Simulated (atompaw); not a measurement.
# What the settings do to the PAW (atompaw) potential of Ge (Z = 32)

Base potential:

* Element: Ge
* Generator: atompaw 4.2.0.5
* Type: PAW
* Functional: PBE
* Relativity: non-relativistic
* Frozen core: [Ne] 3s2
* Valence charge: 20
* Reference configuration: 3p6 3d10 4s2 4p1.5 (charge +0.5)
* Partial waves: 4s (bound): rc 0.65 bohr; 4s channel at 4.25 Ry: rc 0.65 bohr; 3p (bound): rc 0.85 bohr; 4p (bound): rc 1.45 bohr; 3d (bound): rc 1.45 bohr; 3d channel at -2.05 Ry: rc 1.45 bohr
* Local potential: troulliermartins scheme with l = 3 at 0.5 Ry, radius 1.30 bohr
* Core correction: smooth core density matched at 0.95 bohr
* Augmentation charge: sinc compensation charge, radius 1.20 bohr; PAW radius 1.45 bohr; waves and projectors: custom rrkj gramschmidtortho

All-electron outer shells of the reference configuration (PBE, non-relativistic, ld1.x):

| shell | level (eV) | outermost node (bohr) | outermost maximum (bohr) |
| --- | --- | --- | --- |
| 3s | -167.18 | 0.26 | 0.55 |
| 3p | -118.60 | 0.23 | 0.55 |
| 3d | -34.38 | – | 0.50 |
| 4s | -15.25 | 0.78 | 1.75 |
| 4p | -7.42 | 0.83 | 2.16 |

Cutoffs, loose and tight: the cutoffs (Ry, on a coarse ladder) from which the occupation-weighted sum of valence levels, in a spherical-Bessel basis at the reference potential, stays within 10 and 1 mRy of its value at 400 Ry. They see the waves, projectors and local potential, not the compensation charge or the core. A dash means not determined.

A true bound ghost makes a file unfit for plane-wave use even where its test errors are small: the radial tests pick states by their node count and pass the ghost by.

For the base: The 4s radius (0.65 bohr) lies inside the outermost node of the all-electron wave (0.78 bohr), which a nodeless pseudo-wave cannot match soundly.

```tsv
change	outcome	cutoff, loose	cutoff, tight	bound ghosts
base	generated	120 Ry	230 Ry	s
reference 3p6 3d10 4s2 4p0.5	generated	140 Ry	230 Ry	s
wave 4s (bound): rc 0.65 bohr becomes 4s (bound): rc 1.14 bohr	generated	140 Ry	230 Ry	s
core [Ar] 3d10, valence charge 4; reference 4s2 4p0.5; waves now 4s (bound): rc 1.85 bohr; 4s channel at 1.5 Ry: rc 1.70 bohr; 4p (bound): rc 1.85 bohr; 4p channel at -0.35 Ry: rc 1.85 bohr; local potential troulliermartins scheme with l = 2 at 0.5 Ry, radius 1.45 bohr; core correction smooth core density matched at 1.20 bohr; augmentation sinc compensation charge, radius 1.50 bohr; PAW radius 1.85 bohr; waves and projectors: custom rrkj gramschmidtortho	failed: atompaw: The overlap operator has at least one negative eigenvalue!	–	–	–
scalar-relativistic	generated	140 Ry	230 Ry	s
local potential troulliermartins scheme with l = 3 at 0.5 Ry, radius 0.74 bohr	generated	120 Ry	230 Ry	s
augmentation sinc compensation charge, radius 1.08 bohr; PAW radius 1.45 bohr; waves and projectors: custom rrkj gramschmidtortho	generated	120 Ry	230 Ry	s
wave 4s channel at 4.25 Ry: rc 0.65 bohr becomes 4s channel at 0.1 Ry: rc 0.65 bohr	generated	120 Ry	230 Ry	s
wave 4s (bound): rc 0.65 bohr becomes 4s (bound): rc 1.24 bohr	failed: atompaw: The overlap operator has at least one negative eigenvalue!	–	–	–
core correction smooth core density matched at 0.60 bohr	generated	120 Ry	230 Ry	s
```

Task: What comes out with this change to the base: waves 4s (bound); 4s channel at 4.25 Ry; 3p (bound); 4p (bound); 3d (bound); 3d channel at -2.05 Ry; augmentation sinc compensation charge, radius 1.20 bohr; PAW radius 1.45 bohr; waves and projectors: bloechl?

Result: outcome: generated; cutoff, loose: 110 Ry; cutoff, tight: 160 Ry; bound ghosts: s.

Time and hardware: 11 timed runs behind this (2 unconverged or failed) lasted 0.22 to 3.1 s of wall time each (median 0.61 s), on one thread of Intel Xeon Platinum 8488C. Launch command: `atompaw < Ge.input > Ge.log`. The machines were shared with other jobs, which can slow a run.
